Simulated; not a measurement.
Reactions of CH$_{7}$GaOSi, SMILES `[OH][GaH][CH2][SiH3]`.

Isolated molecules relaxed with PBE0-D4/def2-TZVP; ΔE leaves out vibrations. CCSD(T)/CBS adds triple-zeta CCSD(T) − MP2 to the extrapolated MP2 energy (def2 sets, frozen cores). This one scheme is used for every species. For Ga, Ge outer-core shells are correlated without core-valence functions, which leaves a few kJ/mol of doubt a bond. Scalar relativity is left out up to krypton. One conformer a species, not always the lowest.

Order these by ΔE at CCSD(T)/CBS, lowest first. (Estimate.)
A. `[OH][GaH][CH2][SiH3]` + NH₃ → `N[CH2][GaH][OH]` + SiH₄
B. `[OH][GaH][CH2][SiH3]` + NH₃ → `[NH2][GaH][OH]` + `C[SiH3]`
C. `[OH][GaH][CH2][SiH3]` + H₂ → `[SiH3][CH2][GaH2]` + H₂O
D. `[OH][GaH][CH2][SiH3]` + H₂S → `[OH][GaH][SH]` + `C[SiH3]`
E. `[OH][GaH][CH2][SiH3]` + `C=N` → `C=N[CH2][GaH][OH]` + SiH₄
F. `[OH][GaH][CH2][SiH3]` + `C#CC=S` → `[OH][GaH][CH]=S` + `C#CC[SiH3]`
G. `[OH][GaH][CH2][SiH3]` + `C[SiH](S)O[SiH3]` → `[SiH3][CH2][GaH][SH]` + `C[SiH](O)O[SiH3]`
H. `[OH][GaH][CH2][SiH3]` + `[F][GeH2][GaH2]` → `[OH][GaH][GaH2]` + `[F][GeH2][CH2][SiH3]`

D (-21.5 kcal/mol), G (-18.8 kcal/mol), B (-9.2 kcal/mol), H (-1.6 kcal/mol), F (+5.9 kcal/mol), C (+12.8 kcal/mol), E (+16.2 kcal/mol), A (+28.1 kcal/mol).

Largest T1 diagnostic: 0.016, for `C#CC=S`.

Wall-clock times of runs on species here (2 to 13 atoms): PBE0-D4/def2-TZVP relaxation (22 runs), 0.15 s to 6.5 min each on 2 to 4 threads, plus one NVIDIA H100 GPU for one of the runs; PBE0-D4/def2-TZVP vibrational analysis (15 runs), 0.15 s to 3.2 min each on 2 to 4 threads. They ran on various AMD EPYC, Arm Neoverse and Intel Xeon processors (where recorded). Some hosts and some GPUs were shared, and the program was a development build.
